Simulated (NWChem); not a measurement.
```json
[
 {"": "A", "SMILES": "[O]([Be][Cl])C", "formula": "CH3BeClO", "geometry optimised at": "B3LYP/6-31G* (spherical d)"},
 {"": "B", "SMILES": "[F][Be][O][SiH3]", "formula": "BeSiH3OF", "geometry optimised at": "PBE-D3(BJ)/def2-SVP"},
 {"": "C", "SMILES": "[OH][Mg][Cl]", "formula": "MgHOCl", "geometry optimised at": "PBE0-D3(BJ)/def2-TZVP"},
 {"": "D", "SMILES": "F[Si](O)(Cl)Cl", "formula": "SiHOCl2F", "geometry optimised at": "PBE-D3(BJ)/def2-SVP"}
]
```

Rank by dipole moment, lowest first, as NWChem gives it at TPSS/6-31G*. Flexible species stand in one conformer each, which need not be the lowest.

B (0.99 D), D (2.00 D), C (2.52 D), A (2.94 D)
